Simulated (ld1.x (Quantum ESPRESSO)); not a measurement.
**curium: excitation energies, all-electron against TM**

```json
{"Element": "Cm (Z = 96)", "Generator": "ld1.x (Quantum ESPRESSO) 7.5", "Type": "norm-conserving Troullier–Martins (Kleinman–Bylander form)", "Functional": "LDA (PZ)", "Relativity": "fully relativistic", "Frozen core": "[Xe] 4f14 5d10", "Valence charge": "18", "Reference configuration": "5f7 6s2 6p6 6d1 7s0.5 7p0 (charge +1.5)", "Partial waves": "6p (bound): rc 2.20 bohr; 6d (bound): rc 3.45 bohr; 5f (bound): rc 1.15 bohr; 6s (bound): rc 1.40 bohr", "Local potential": "the s channel", "Core correction": "a·sin(br)/r model core inside 1.42 bohr"}
```

Open shells are filled in proportion to 2j + 1 (rel_dist='average').

Occupied shells without a wave of their own: 7s. They enter only through the test configuration that unscreens the potential, and ld1.x also counts them in the model core charge.

Energies are relative to the spin-unpolarised reference configuration 5f7 6s2 6p6 6d1 7s0.5 7p0; without spin polarisation the order of configurations can differ from experiment.

ld1.x takes every shell without a wave as core, so the model core holds the 7s electrons as well and exchange and correlation see them twice. This cancels in the reference configuration, but the file is broken for other ones, and its errors say nothing about a proper core correction.

```json
{"valence configuration": "5f7 6s2 6p6 6d1 7s2 7p0", "charge": "0", "ΔE all-electron (eV)": "-13.218", "error AE − PS (meV)": "-27"}
{"valence configuration": "5f7 6s2 6p6 6d1 7s1 7p0", "charge": "+1", "ΔE all-electron (eV)": "-5.827", "error AE − PS (meV)": "+25"}
{"valence configuration": "5f7 6s2 6p6 6d1 7s0 7p0", "charge": "+2", "ΔE all-electron (eV)": "7.320", "error AE − PS (meV)": "-82"}
{"valence configuration": "5f7 6s2 6p6 6d2 7s1 7p0", "charge": "0", "ΔE all-electron (eV)": "-10.644", "error AE − PS (meV)": "-73"}
{"valence configuration": "5f7 6s2 6p6 6d1.5 7s1.5 7p0", "charge": "0", "ΔE all-electron (eV)": "-11.947", "error AE − PS (meV)": "-50"}
{"valence configuration": "5f6 6s2 6p6 6d1 7s2 7p0", "charge": "+1", "ΔE all-electron (eV)": "-0.776", "error AE − PS (meV)": "+104"}
{"valence configuration": "5f7 6s2 6p6 6d0 7s2 7p0", "charge": "+1", "ΔE all-electron (eV)": "-7.777", "error AE − PS (meV)": "+96"}
```

A Bessel basis up to 400 Ry misses an occupied level by 0.86 Ry, so cutoffs and ghosts were not judged.

The calculation behind this took 4.3 s of wall time on one thread (processor not recorded).
